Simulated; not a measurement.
Results of a calculation; reference values are marked as such.
How relativity changes the ionisation of neutral seaborgium ([Rn] 5f14 6d4 7s2) to Sg+ ([Rn] 5f14 6d3 7s2). Spin-unpolarised spherical Kohn-Sham, PBE, point nucleus unless stated (finite: rms radius 5.9666 fm), a radial shooting solver on a logarithmic mesh with Libxc functionals. A level marked "c x" has the speed of light scaled by that factor and shares open shells by 2j + 1; other Dirac levels either fill j = l - 1/2 first or share by 2j + 1.

level                               E(Sg) (hartree)  E(Sg+) (hartree)  IE (eV)   HOMO  <r> HOMO (bohr)
non-rel.                                -35929.7650       -35929.3778   10.538     7s            3.829
scalar-rel.                             -40534.2339       -40533.9548    7.595     6d            2.368
scalar-rel., finite nucleus             -40454.3962       -40454.1159    7.627     6d            2.365
Dirac, 2j+1 shares                      -40828.2265       -40827.9456    7.643  6d5/2            2.476
Dirac, low j first                      -40828.3444       -40828.0496    8.024  6d3/2            2.290
Dirac, 2j+1 shares, finite nucleus      -40745.5784       -40745.2963    7.676  6d5/2            2.473
Dirac, c x 3                            -36317.3805       -36317.0044   10.234  7s1/2            3.753
Dirac, c x 10                           -35963.6793       -35963.2930   10.511  7s1/2            3.822

NIST Atomic Spectra Database: 7.8 eV (semi-empirical). The relativistic part of the total energy of Sg is -4816 hartree (Dirac, 2j+1 shares, finite nucleus), 13 % of the non-relativistic value. Spin polarisation and multiplet splitting of open shells are left out at every level.

Beside tabulated values, note that relativity, absent from the non-relativistic runs, is large for the heavy elements, and spin-unpolarised runs miss the spin-polarisation part of the exchange energy of open shells, and scalar-relativistic runs lack spin-orbit coupling.

Timing: 16 timed runs behind this needed 0.23 to 0.4 s of wall time each (median 0.36 s), on one thread (processor not recorded).
